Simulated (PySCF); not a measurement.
Ranking problems on computed properties.

Each SMILES stands for a single optimised conformer of the isolated species, non-relativistic unless stated; the electronic structure was computed with PySCF and density fitting.

The conformers computed, where there is a choice (atom-mapped SMILES and torsion angles):
- `[F:1][C:2]1=[CH:3][O:4][CH:5][C@H:6]1[C:7]([F:8])([F:9])[F:10]`: C5–C6–C7–F8 -62°
- `[CH2:1]=[C:2][O:3]/[C:4]([F:5])=[CH:6]/[C:7]([F:8])([F:9])[F:10]`: C1–C2–O3–C4 -77°, C2–O3–C4–F5 12°, C4–C6–C7–F8 -8°
- `[F:1][CH:2]([F:3])[O:4][C+:5]1[CH:6][CH:7]=[CH:8][CH:9]=[CH:10]1`: F1–C2–O4–C5 38°, C2–O4–C5–C6 5°
- `[O:1]=[C:2]([CH:3][O:4][CH2:5][F:6])/[CH:7]=[CH:8]/[Cl:9]`: O1–C2–C3–O4 0°, C2–C3–O4–C5 0°, C3–O4–C5–F6 180°, O1–C2–C7–C8 0°
- `[CH3:1][CH:2]([CH3:3])[O:4][Si:5]([CH3:6])[CH3:7]`: C1–C2–O4–Si5 169°, C2–O4–Si5–C6 -56°
- `[H]/[N:1]=[CH:2]\[C:3]1[CH2:4][O:5]1`: N1–C2–C3–C4 0°
- `[CH3:1][O:2][C:3]1[SiH2:4][C@H:5]1[F:6]`: C1–O2–C3–Si4 -111°

(1) Rank by isotropic g value, highest first (unrestricted B3LYP/pcH-1, mean-field spin–orbit at GFN2-xTB geometries).
A. `FC1=CO[CH][C@H]1C(F)(F)F` [radical]
B. `CC(C)O[Si](C)C` [radical]
C. `[C+]1([CH]C=CC=C1)OC(F)F` [radical]
D. `C(/C=C(/O[C]=C)F)(F)(F)F` [radical]
E. `[CH](OCF)C(=O)/C=C/Cl` [radical]
F. `[CH2]CCl` [radical]

(2) By how much do the two ends of that ranking differ?

(3) Rank by smallest rotational constant, lowest first (GFN2-xTB).
A. `FC1=CO[CH][C@H]1C(F)(F)F` [radical]
B. `[H]/N=C\[C]1OC1` [radical]
C. `CO[C]1[SiH2][C@H]1F` [radical]
D. `C[CH]Cl` [radical]
E. `FC(F)O[C+]1[CH]C=CC=C1` [radical]
F. `C=[C]O/C(F)=C/C(F)(F)F` [radical]
G. `O=C([CH]OCF)/C=C/Cl` [radical]

Answers

(1) E (2.00525), A (2.00336), C (2.00321), F (2.00288), B (2.00272), D (2.00218).

(2) By 0.00307, between `O=C([CH]OCF)/C=C/Cl` [doublet state] and `C=[C]O/C(F)=C/C(F)(F)F` [doublet state].

(3) G (0.396 GHz), F (0.602 GHz), E (0.663 GHz), A (0.912 GHz), C (1.694 GHz), B (2.976 GHz), D (5.137 GHz).

Timing: 9 timed runs behind this (inputs of 7 to 20 atoms) took 13 s to 2.1 min of wall time each (median 65 s), on one thread of various AMD EPYC and Arm Neoverse processors. The hosts were shared with other jobs, which can slow a run.
